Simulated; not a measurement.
Initial-state core-level shifts of the actinium ion Ac+ when its valence configuration changes from [Rn] 7s2. Calculated with a radial shooting solver on a logarithmic mesh with Libxc functionals: Dirac Kohn-Sham, PBE, spin-unpolarised, spherical densities, finite nucleus; open shells fill j = l - 1/2 first; Fermi nuclear charge, rms radius 5.6697 fm. Shifts are changes of the shell-averaged eigenvalues in eV (positive: less bound); the change of the density at the nucleus, which sets a Mossbauer isomer shift, is in e/bohr^3, on a base of 4.846e+06.

valence              3p      4f      5s      5d  density at nucleus
7s1 7p1          -0.957  -0.957  -0.951  -0.942              -123.9
6d2              +2.855  +2.836  +2.814  +2.828              -303.2
6d1 7s1          +1.494  +1.483  +1.469  +1.475              -160.2
5f1 7s1          +4.835  +4.829  +4.801  +4.565              -220.7
5f0.5 6d0.5 7s1  +3.350  +3.339  +3.313  +3.181              -193.7
6d0.5 7s1.5      +0.762  +0.756  +0.748  +0.751               -82.2

Timing: 7 timed runs behind this took 0.17 to 0.21 s of wall time each (median 0.18 s), on one thread (processor not recorded).
